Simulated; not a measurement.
Results of a calculation; reference values are marked as such.
All-electron atom: Tb I in [Xe] 4f9 6s2 (the NIST ground configuration).

Level of theory: Dirac Kohn-Sham, LDA (Slater exchange, Perdew-Wang correlation), spin-unpolarised, spherical densities, point nucleus; open shells fill j = l - 1/2 first (a radial shooting solver on a logarithmic mesh with Libxc functionals).

Energy parts (eV):
part                      energy
total                 -318677.78
kinetic                348494.81
electron-nucleus      -784775.24
Hartree                124390.17
exchange-correlation    -6787.52

Orbitals (lengths in bohr, moments of r in powers of bohr; r(90%) holds 90 % of the orbital's charge):
orbital	occ.	eigenvalue (eV)	r(90%)
1s1/2	2	-51757.24	0.0389
2s1/2	2	-8576.046	0.142
2p1/2	2	-8152.519	0.125
2p3/2	4	-7406.770	0.135
3s1/2	2	-1901.258	0.351
3p1/2	2	-1716.776	0.344
3p3/2	4	-1562.895	0.362
3d3/2	4	-1244.070	0.334
3d5/2	6	-1210.465	0.340
4s1/2	2	-375.8522	0.779
4p1/2	2	-303.6142	0.806
4p3/2	4	-269.1827	0.850
4d3/2	4	-150.0550	0.930
4d5/2	6	-143.8384	0.947
4f5/2	6	-3.5375	1.58
4f7/2	3	-2.7540	1.63
5s1/2	2	-47.4985	1.92
5p1/2	2	-28.0422	2.22
5p3/2	4	-23.6247	2.38
5d3/2	0	-1.5781	5.58
5d5/2	0	-1.3856	5.87
6s1/2	2	-3.8499	6.10
6p1/2	0	-1.3814	8.44
6p3/2	0	-1.1566	9.02

The highest occupied level is 4f7/2 at -2.754 eV. The density falls to 0.001 e/bohr^3 at r = 5.16 bohr. For comparison, the ionisation energy in NIST's Atomic Spectra Database is 5.864 eV (measured). In exact Kohn-Sham theory the highest level is minus the ionisation energy, but local and semilocal functionals leave it too shallow, through self-interaction and a potential that decays too fast; potentials with the right tail come closer.

Beside tabulated values, note that spin-unpolarised runs miss the spin-polarisation part of the exchange energy of open shells.

Cost: the run behind this took 0.2 s (wall time) on one thread (processor not recorded).
